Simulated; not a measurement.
The numbers below are computed, except where a source is named.
Pd4+, 42 electrons, occupied as [Kr] 4d5.5 5p0.5 (fractional occupations, a model configuration). Level of theory: Dirac Kohn-Sham, HCTH/407, spin-unpolarised, spherical densities, finite nucleus; open shells are shared between the two j in proportion to 2j + 1; Fermi nuclear charge, rms radius 4.5318 fm (a radial shooting solver on a logarithmic mesh with Libxc functionals).

Normalised radial functions P(r) = r R(r) (large component), r in bohr:

r	4s1/2	4p3/2	5p3/2
0.005179	0.1709	0.0119	0.0047
0.005934	0.1868	0.0152	0.0061
0.006853	0.2038	0.0198	0.0079
0.007914	0.2206	0.0257	0.0102
0.009067	0.2354	0.0327	0.0130
0.01047	0.2492	0.0420	0.0168
0.01209	0.2599	0.0537	0.0214
0.01385	0.2659	0.0675	0.0269
0.016	0.2661	0.0852	0.0340
0.01848	0.2582	0.1068	0.0426
0.02117	0.2414	0.1311	0.0523
0.02445	0.2119	0.1611	0.0643
0.02824	0.1684	0.1956	0.0780
0.03235	0.1137	0.2317	0.0924
0.03736	0.0410	0.2726	0.1087
0.04315	-0.0450	0.3142	0.1252
0.04943	-0.1351	0.3510	0.1398
0.05709	-0.2336	0.3831	0.1524
0.06593	-0.3257	0.4022	0.1598
0.07554	-0.3953	0.4021	0.1595
0.08724	-0.4370	0.3755	0.1485
0.1007	-0.4312	0.3153	0.1240
0.1164	-0.3665	0.2171	0.0842
0.1333	-0.2469	0.0900	0.0330
0.154	-0.0639	-0.0743	-0.0329
0.1778	0.1578	-0.2539	-0.1044
0.2037	0.3723	-0.4162	-0.1683
0.2352	0.5624	-0.5515	-0.2199
0.2717	0.6675	-0.6177	-0.2422
0.3113	0.6529	-0.5925	-0.2263
0.3595	0.4981	-0.4591	-0.1652
0.4151	0.2100	-0.2208	-0.0618
0.4756	-0.1465	0.0766	0.0626
0.5493	-0.5489	0.4240	0.2005
0.6344	-0.9013	0.7492	0.3161
0.7268	-1.1282	0.9864	0.3783
0.8394	-1.2183	1.1242	0.3722
0.9694	-1.1528	1.1295	0.2820
1.111	-0.9811	1.0257	0.1266
1.283	-0.7402	0.8381	-0.0883
1.481	-0.4973	0.6177	-0.3188
1.697	-0.3050	0.4192	-0.5134
1.96	-0.1599	0.2488	-0.6618
2.263	-0.0727	0.1306	-0.7296
2.614	-0.0282	0.0598	-0.7099
2.995	-0.0097	0.0248	-0.6214
3.459	-0.0026	0.0082	-0.4802
3.994	-0.0005	0.0022	-0.3225
4.576	-0.0001	0.0005	-0.1902
5.285	0.0000	0.0001	-0.0915
6.104	0.0000	0.0000	-0.0365
6.993	0.0000	0.0000	-0.0127
8.076	0.0000	0.0000	-0.0033

4s1/2: eigenvalue -147.37 eV, 3 radial nodes at r = 0.0401, 0.161, 0.451 bohr, <r> = 0.928 bohr, 90 % of the charge inside 1.34 bohr. 4p3/2: eigenvalue -110.82 eV, 2 radial nodes at r = 0.145, 0.460 bohr, <r> = 1.01 bohr, 90 % of the charge inside 1.48 bohr. 5p3/2: eigenvalue -34.410 eV, 3 radial nodes at r = 0.144, 0.445, 1.21 bohr, <r> = 2.57 bohr, 90 % of the charge inside 3.67 bohr.

The calculation behind this took 0.2 s (wall time) on one thread of Arm Neoverse N1. The host was shared with other jobs, which can slow a run.
